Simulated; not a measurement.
Neutral francium, configuration [Rn] 7s1. Calculated with a radial shooting solver on a logarithmic mesh with Libxc functionals: Dirac Kohn-Sham, PBEsol, spin-unpolarised, spherical densities, point nucleus.

Unscreened Slater integrals over Kohn-Sham orbitals (hartree). Large and small components are both included. Empty in this configuration: 7p1/2.

integral,value
"F0(7s1/2,7s1/2)",0.16453
"F0(7s1/2,6p3/2)",0.20517
"G1(7s1/2,6p3/2)",0.022382
"F0(7s1/2,6p1/2)",0.20782
"G1(7s1/2,6p1/2)",0.012977
"F0(7s1/2,6s1/2)",0.21030
"G0(7s1/2,6s1/2)",0.0068704
"F0(7s1/2,7p1/2)",0.13394
"G1(7s1/2,7p1/2)",0.078075
"F0(6p3/2,6p3/2)",0.38377
"F2(6p3/2,6p3/2)",0.20726
"F0(6p3/2,6p1/2)",0.40796
"G2(6p3/2,6p1/2)",0.21097
"F0(6p3/2,6s1/2)",0.43096
"G1(6p3/2,6s1/2)",0.25075
"F0(6p3/2,7p1/2)",0.15021
"G2(6p3/2,7p1/2)",0.0061426
"F0(6p1/2,6p1/2)",0.43902
"F0(6p1/2,6s1/2)",0.46978
"G1(6p1/2,6s1/2)",0.31638
"F0(6p1/2,7p1/2)",0.15131
"G0(6p1/2,7p1/2)",0.0039364
"F0(6s1/2,6s1/2)",0.50979
"F0(6s1/2,7p1/2)",0.15240
"G1(6s1/2,7p1/2)",0.0062685
"F0(7p1/2,7p1/2)",0.11700

Timing: the run behind this needed 0.17 s of wall time on one thread (processor not recorded).
